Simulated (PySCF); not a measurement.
Several orderings of computed values.

All species are isolated and taken at one optimised geometry, non-relativistic unless stated; the electronic structure was computed with PySCF and density fitting.

The conformers computed, where there is a choice (atom-mapped SMILES and torsion angles):
- `[O:1]=[CH:2][C:3]1=[CH:4][SiH2:5][C@H:6]1[CH2:7][CH2:8][Cl:9]`: O1–C2–C3–C4 -176°, Si5–C6–C7–C8 -71°, C6–C7–C8–Cl9 -62°
- `[N:1]#[C:2][CH2:3][C@@H:4]1[CH2:5][Si@@H:6]([CH2:7][F:8])[NH:9]1`: C2–C3–C4–C5 -67°, C5–Si6–C7–F8 179°
- `[N:1]#[C:2][C@H:3]([SiH3:4])[CH2:5][CH:6]=[O:7]`: C2–C3–C5–C6 -167°, C3–C5–C6–O7 0°
- `[CH2:1]=[CH:2][CH2:3][CH:4]=[CH2:5]`: C1–C2–C3–C4 117°, C2–C3–C4–C5 117°
- `[CH2:1]=[CH:2]/[CH:3]=[CH:4]/[CH3:5]`: C1–C2–C3–C4 180°
- `[CH3:1][C:2](=[O:3])[CH2:4][CH2:5][N:6]([CH3:7])[CH3:8]`: C1–C2–C4–C5 -81°, C2–C4–C5–N6 70°, C4–C5–N6–C7 -150°
- `[CH3:1][C:2](=[O:3])[NH:4][C:5]([CH3:6])([CH3:7])[CH3:8]`: C1–C2–N4–C5 -178°, C2–N4–C5–C6 180°
- `[CH3:1][CH2:2][CH2:3][CH2:4][NH:5][C:6]([CH3:7])=[O:8]`: C1–C2–C3–C4 -179°, C2–C3–C4–N5 64°, C3–C4–N5–C6 -113°, C4–N5–C6–C7 176°
- `[CH3:1][CH:2]([CH3:3])[C:4]1=[CH:5][C:6]([F:7])=[CH:8][CH2:9][CH+:10]1`: C1–C2–C4–C5 38°

The conformers of `NC(=O)[C@H]1CCCO1` and `C=C1[SiH2]N(C)C[C@H]1C(N)=O` aren't listed.

Question: Rank by dipole moment, lowest first (PBE0/pcSseg-1 at GFN2-xTB geometries).
A. `[H]/N=C\C#N`
B. `N#C[C@H]([SiH3])CC=O`
C. `N#CC[C@@H]1C[Si@@H](CF)N1`
D. `O=CC1=C[SiH2][C@H]1CCCl`

Answer: A (1.37 D), C (2.51 D), B (3.12 D), D (3.96 D).

Question: Give the two extremes of that set in atomic units.

Answer: `[H]/N=C\C#N`: 0.54 au; `O=CC1=C[SiH2][C@H]1CCCl`: 1.56 au.

Question: Rank by HOMO energy, lowest first (PBE0/pcSseg-1 at GFN2-xTB geometries).
A. `C=CCC=C`
B. `NC(=O)[C@H]1CCCO1`
C. `O=CC1=C[SiH2][C@H]1CCCl`
D. `C=C1[SiH2]N(C)C[C@H]1C(N)=O`

Answer: C (-7.50 eV), A (-7.40 eV), B (-6.88 eV), D (-6.76 eV).

Question: Rank by smallest rotational constant, highest first (GFN2-xTB).
A. `C(NC(C)=O)(C)(C)C`
B. `C([Si@@H]1C[C@@H](CC#N)N1)F`
C. `C=CCC=C`
D. `C1=CCCC1`
E. `CC(=O)CCN(C)C`
F. `C=C/C=C/C`
G. `N(C)(C)[SiH2]` [radical]

Answer: D (3.987 GHz), G (3.231 GHz), C (2.392 GHz), F (2.065 GHz), A (1.256 GHz), E (1.164 GHz), B (0.532 GHz).

Question: Give the two extremes of that set in cm⁻¹.

Answer: `N#CC[C@@H]1C[Si@@H](CF)N1`: 0.0178 cm⁻¹; `C1=CCCC1`: 0.1330 cm⁻¹.

Question: Rank by HOMO–LUMO gap, highest first (PBE0/pcSseg-1 at GFN2-xTB geometries).
A. `C=CCC=C`
B. `CC(C)C1=CC(F)=CC[CH+]1`
C. `CCCCNC(C)=O`
D. `NC(=O)[C@H]1CCCO1`
E. `[H]/N=C\C#N`
F. `N#CC[C@@H]1C[Si@@H](CF)N1`
G. `C=C/C=C/C`

Answer: C (8.09 eV), D (7.63 eV), A (7.35 eV), F (7.19 eV), E (6.56 eV), G (5.93 eV), B (4.01 eV).

Run times: 14 timed runs behind this (inputs of 6 to 22 atoms) took 4.3 s to 2 min of wall time each (median 33 s), on one thread of various Arm Neoverse and Intel Xeon processors (where recorded). Some hosts were shared, so the times are rough.
